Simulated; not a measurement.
Results at the PBE0-D4/def2-TZVP geometry: HOMO energy (ωB97M-V/def2-TZVPP) -9.56 eV; HOMO energy (B3LYP/def2-TZVPP) -7.05 eV; size of the dipole moment (ωB97M-V/def2-TZVPP) 0.66 D.

Each molecule was computed in one conformer, which needn't be the lowest.

Q: Which molecule gave them?
A. `C=[C]([AlH2])[SiH2]O`
B. `OC(O)(O)S`
C. `FB1NC1F`
D. `CS(=O)(=O)O`

A: B. The others give `CS(=O)(=O)O`: -11.55, -8.88, 3.80; `C=[C]([AlH2])[SiH2]O`: -9.76, -7.41, 0.95; `FB1NC1F`: -10.58, -8.04, 2.35.

B3LYP here is the variant with VWN-RPA as its local correlation; programs differ in this.

Wall times of runs on species here: PBE0-D4/def2-TZVP vibrational analysis (4 runs), 76 s to 2.9 min each. They ran on 2 to 4 threads of Arm Neoverse V1 (where recorded). Some shared hosts; development build.
